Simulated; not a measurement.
Og, 118 electrons, occupied as [Rn] 5f14 6d10 7s1.75 7p6 7d0.25 (fractional occupations, a model configuration). All-electron calculation, Dirac Kohn-Sham, exchange-only LDA, spin-unpolarised, spherical densities, point nucleus; open shells are shared between the two j in proportion to 2j + 1. Program: a radial shooting solver on a logarithmic mesh with Libxc functionals.

X-ray form factor f0, the Fourier transform of the density (f0(0) = 118):

| sin(theta)/lambda (1/angstrom) | f0 (electrons) |
|---|---|
| 0.05 | 116.052 |
| 0.1 | 111.728 |
| 0.15 | 106.238 |
| 0.2 | 100.581 |
| 0.25 | 95.157 |
| 0.3 | 90.069 |
| 0.4 | 80.933 |
| 0.5 | 73.104 |
| 0.6 | 66.417 |
| 0.8 | 55.739 |
| 1 | 47.730 |
| 1.25 | 40.385 |
| 1.5 | 35.025 |
| 2 | 27.223 |

The calculation behind this needed 0.29 s of wall time on one thread (processor not recorded).
